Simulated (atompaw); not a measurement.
# Building the PAW (atompaw) potential for Lr (PBE, non-relativistic).

- Element: lawrencium
- Generator: atompaw 4.2.0.5
- Type: PAW
- Functional: PBE
- Relativity: non-relativistic
- Frozen core: [Xe] 4f14 5d10
- Valence charge: 25
- Reference configuration: 5f14 6s2 6p6 6d0 7s1.75 7p1.25
- Partial waves: 6s (bound): rc 1.60 bohr; 7s (bound): rc 3.00 bohr; 6p (bound): rc 1.90 bohr; 7p (bound): rc 3.00 bohr; 6d (bound, empty): rc 2.70 bohr; 6d channel at 1.55 Ry: rc 3.00 bohr; 5f (bound): rc 1.25 bohr; 5f channel at 1.5 Ry: rc 1.25 bohr
- Local potential: troulliermartins scheme with l = 4 at 0 Ry, radius 2.65 bohr
- Core correction: smooth core density matched at 2.65 bohr
- Augmentation charge: sinc compensation charge, radius 2.20 bohr; PAW radius 3.00 bohr; waves and projectors: custom rrkj gramschmidtortho

What the tests gave:

```json
{
  "Cutoffs needed": "140 Ry and 230 Ry (the cutoffs (Ry, on a coarse ladder) from which the occupation-weighted sum of valence levels, in a spherical-Bessel basis at the reference potential, stays within 10 and 1 mRy of its value at 400 Ry)",
  "Ghost test": "no extra level below or beside the all-electron valence levels (s, p, d, f tested) (spherical-Bessel basis up to 400 Ry, 20 bohr box)",
  "Lowest eigenvalue of the overlap operator": "0.33 (f channel)",
  "Overlap eigenvalues printed by atompaw (projector basis)": "0.275, 0.389, 0.953, 2.64, 10.8, 44.7, 308, 409",
  "Share of each valence orbital outside the PAW sphere": "6s 0 %, 7s 77 %, 6p 2 %, 7p 91 %, 6d 25 %, 5f 0 %"
}
```

Generation and tests took about 1.2 s on one core of a shared server CPU.
